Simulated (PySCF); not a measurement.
H₃OSi (SMILES [OH+]=[SiH2]), charge +1, singlet, geometry from GFN2-xTB; B3LYP/def2-SVPD, IEF-PCM(toluene) run with PySCF.

The PySCF input:
```python
from pyscf import gto, scf, dft, solvent

mol = gto.Mole()
mol.atom = '''
    O     0.97264939   -0.27713669   -0.01643512
    Si   -0.52883907    0.12937371    0.00770076
    H     1.90827304   -0.05090401   -0.00367736
    H    -0.93990819    1.51859726    0.08838634
    H    -1.34581301   -1.06183170   -0.06103870
'''
mol.basis = 'def2-svpd'
mol.charge = 1
mol.verbose = 4
mol.build()

mf = dft.RKS(mol)
mf.xc = 'b3lyp'
mf = mf.PCM()
mf.with_solvent.method = 'IEF-PCM'
mf.with_solvent.eps = 2.3741
mf.kernel()
```

Q: Write the output that PySCF gives for this input, abridged.

A: 
```
PySCF version 2.14.0

[INPUT] verbose = 4
[INPUT] num. atoms = 5
[INPUT] num. electrons = 24
[INPUT] charge = 1
[INPUT] spin (= nelec alpha-beta = 2S) = 0
[INPUT] symmetry False subgroup None
[INPUT] Mole.unit = angstrom
[INPUT] Symbol           X                Y                Z      unit          X                Y                Z       unit  Magmom
[INPUT]  1 O      0.972649390000  -0.277136690000  -0.016435120000 AA    1.838040962325  -0.523712443168  -0.031057875624 Bohr   0.0
[INPUT]  2 Si    -0.528839070000   0.129373710000   0.007700760000 AA   -0.999361006270   0.244480879619   0.014552327351 Bohr   0.0
[INPUT]  3 H      1.908273040000  -0.050904010000  -0.003677360000 AA    3.606113416491  -0.096194637542  -0.006949203261 Bohr   0.0
[INPUT]  4 H     -0.939908190000   1.518597260000   0.088386340000 AA   -1.776169061336   2.869732914915   0.167025975753 Bohr   0.0
[INPUT]  5 H     -1.345813010000  -1.061831700000  -0.061038700000 AA   -2.543218003777  -2.006571103381  -0.115346425999 Bohr   0.0

nuclear repulsion = 59.6163333003922
number of shells = 31
number of NR pGTOs = 105
number of NR cGTOs = 71
basis = def2-svpd
ecp = {}

******** <class 'pyscf.solvent._attach_solvent.PCMRKS'> ********
method = PCMRKS
initial guess = minao
damping factor = 0
level_shift factor = 0
DIIS = <class 'pyscf.scf.diis.CDIIS'>
diis_start_cycle = 1
diis_space = 8
diis_damp = 0
SCF conv_tol = 1e-09
SCF conv_tol_grad = None
SCF max_cycles = 50
direct_scf = True
direct_scf_tol = 1e-13
XC library pyscf.dft.libxc version 7.1.2
    S. Lehtola, C. Steigemann, M. J. T. Oliveira, and M. A. L. Marques,  SoftwareX 7, 1–5 (2018)
XC functionals = b3lyp
    P. J. Stephens, F. J. Devlin, C. F. Chabalowski, and M. J. Frisch,  J. Phys. Chem. 98, 11623 (1994)
radial grids:
    Treutler-Ahlrichs [JCP 102, 346 (1995); DOI:10.1063/1.469408] (M4) radial grids

becke partition: Becke, JCP 88, 2547 (1988); DOI:10.1063/1.454033
pruning grids: <function nwchem_prune>
grids dens level: 3
symmetrized grids: False
atomic radii adjust function: <function treutler_atomic_radii_adjust>
small_rho_cutoff = 0
******** <class 'pyscf.solvent.pcm.PCM'> (In testing) ********

WARN: PCM is an experimental feature. It is still in testing.
Features and APIs may be changed in the future.

lebedev_order = 29 (302 grids per sphere)
eps = 2.3741
frozen = False
Set gradient conv threshold to 3.16228e-05
Initial guess from minao.
tot grids = 62688
PCM E_diel = -0.000117061523438093
Solvent Energy = -0.000117061523438093
init E= -366.457147866145
  HOMO = -0.374152997710385  LUMO = -0.115063416739372  gap/eV = 7.05019
PCM E_diel = -0.061849035320423
Solvent Energy = -0.061849035320423
cycle= 1 E= -366.068231842509  delta_E= 0.389  |g|= 0.681  |ddm|= 2.14
  HOMO = -0.358878850348456  LUMO = -0.219887912407353  gap/eV = 3.78214
PCM E_diel = -0.0670912747976003
Solvent Energy = -0.0670912747976003
cycle= 2 E= -365.737366695899  delta_E= 0.331  |g|= 1.43  |ddm|= 1.52
  HOMO = -0.492646806341669  LUMO = -0.23026233380375  gap/eV = 7.13985
PCM E_diel = -0.0600578273838074
Solvent Energy = -0.0600578273838074
cycle= 3 E= -366.161259979315  delta_E= -0.424  |g|= 0.0789  |ddm|= 1.01
  HOMO = -0.478893585456068  LUMO = -0.216037183542999  gap/eV = 7.15269
PCM E_diel = -0.060048961247359
Solvent Energy = -0.060048961247359
cycle= 4 E= -366.162688039509  delta_E= -0.00143  |g|= 0.0146  |ddm|= 0.124
  HOMO = -0.480330717118548  LUMO = -0.218645888913379  gap/eV = 7.12081
PCM E_diel = -0.0600317203063071
Solvent Energy = -0.0600317203063071
cycle= 5 E= -366.162741362825  delta_E= -5.33e-05  |g|= 0.00269  |ddm|= 0.0283
  HOMO = -0.480249782160737  LUMO = -0.218269468428018  gap/eV = 7.12885
PCM E_diel = -0.0600306739560514
Solvent Energy = -0.0600306739560514
cycle= 6 E= -366.162743138852  delta_E= -1.78e-06  |g|= 0.000463  |ddm|= 0.00332
  HOMO = -0.48033163536091  LUMO = -0.218307289760462  gap/eV = 7.13005
PCM E_diel = -0.0600313321093289
Solvent Energy = -0.0600313321093289
cycle= 7 E= -366.162743183378  delta_E= -4.45e-08  |g|= 3.06e-05  |ddm|= 0.000442
  HOMO = -0.480330032992642  LUMO = -0.218307181882888  gap/eV = 7.13000
PCM E_diel = -0.0600312254082397
Solvent Energy = -0.0600312254082397
cycle= 8 E= -366.162743183638  delta_E= -2.6e-10  |g|= 7.45e-06  |ddm|= 4.94e-05
  HOMO = -0.480329101540545  LUMO = -0.218307685586405  gap/eV = 7.12997
PCM E_diel = -0.0600312453807728
Solvent Energy = -0.0600312453807728
Extra cycle  E= -366.162743183638  delta_E= 1.71e-13  |g|= 8.48e-06  |ddm|= 1.52e-05
converged SCF energy = -366.162743183638
```
